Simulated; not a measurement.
Vertical ionisation energy (eV) of eight silicon and germanium compounds: PBE beside PBE0, computed with an electronic-structure code for isolated molecules in the bases named; differences from unrounded values. The eight are the first of their class met in an unordered collection, after screening for sound electronic states; none was chosen by its value. Functionals give these values as differences of separate SCF runs (ΔSCF), EOM-CCSD as a root; each molecule has one DFT geometry for both levels.

```tsv
molecule	basis	PBE0	PBE	difference
C2H14Si4, SMILES [SiH3]C([SiH3])C([SiH3])[SiH3]	def2-SVPD	9.64	9.29	-0.35
C₂H₆N₂Si₂, SMILES C1=NC=N[SiH2][SiH2]1	def2-SVPD	8.51	8.24	-0.27
C2H7NSi2, SMILES N1[Si@@H](C)[SiH2]C=1	def2-SVPD	8.55	8.43	-0.11
C2H9ClSi3, SMILES C1[SiH2][Si@H](C1)[SiH2]Cl	def2-SVPD	9.15	8.87	-0.28
C2H10FNSi2, SMILES N[Si@H]([SiH2]CC)F	def2-SVPD	9.69	9.25	-0.44
C3H12OSi2, SMILES C[SiH](C)C[SiH2]O	def2-SVPD	9.84	9.33	-0.51
C2H10OSi3, SMILES O[C@@H]1C[Si@H]([SiH3])[SiH2]1	def2-SVPD	8.94	8.63	-0.31
C₃H₇NSi, SMILES C(=C[SiH3])=CN	def2-SVPD	7.98	7.86	-0.12
```

PBE lies below PBE0 in 8 and above it in 0 of the eight; the mean signed difference is -0.30 and the largest -0.51 eV.
